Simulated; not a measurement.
Reactions of `CO[SiH](N)N`.

Gas-phase electronic energies from the program, PBE0-D4/def2-TZVP geometries. CBS: MP2 limit from def2 TZ/QZ plus the TZ coupled-cluster correction, frozen cores. This one scheme is used for every species. def2 core potentials past Kr. For Sb outer-core shells are correlated without core-valence functions, which leaves a few kJ/mol of doubt a bond. One conformer a species, not always the lowest.

Q: Order these by ΔE at CCSD(T)/CBS, lowest first. (Best estimate.)
A. `CO[SiH](N)N` + `CCC(C)N` → `CO[SiH](C)N` + `CC(N)CN`
B. `CO[SiH](N)N` → NH₃ + `CO[Si]N`
C. `CO[SiH](N)N` + `O[SiH3]` → `N[SiH](N)O[SiH3]` + CH₃OH
D. `CO[SiH](N)N` → `NC(N)(O)[SiH3]`
E. `CO[SiH](N)N` → `NN` + `CO[SiH]`
F. `CO[SiH](N)N` + `C=N` → `N=C[SiH](N)N` + CH₃OH
G. `CO[SiH](N)N` + `N[SiH3]` → `N[SiH](N)N[SiH3]` + CH₃OH
H. `CO[SiH](N)N` + `[OH][Sb]([F])[F]` → `C[O][Sb]([F])[F]` + `N[SiH](N)O`

A: C (-0.21 eV), H (-0.05 eV), G (+0.37 eV), A (+1.00 eV), F (+1.23 eV), B (+2.04 eV), D (+3.51 eV), E (+5.17 eV).

Largest T1 diagnostic: 0.015, for `CO[SiH]`.

Wall-clock times of runs on species here: PBE0-D4/def2-TZVP vibrational analysis (13 runs), 7.5 s to 4 min each. They ran on 2 to 4 threads of various AMD EPYC, Arm Neoverse and Intel Xeon processors (where recorded). Some shared hosts; development build.
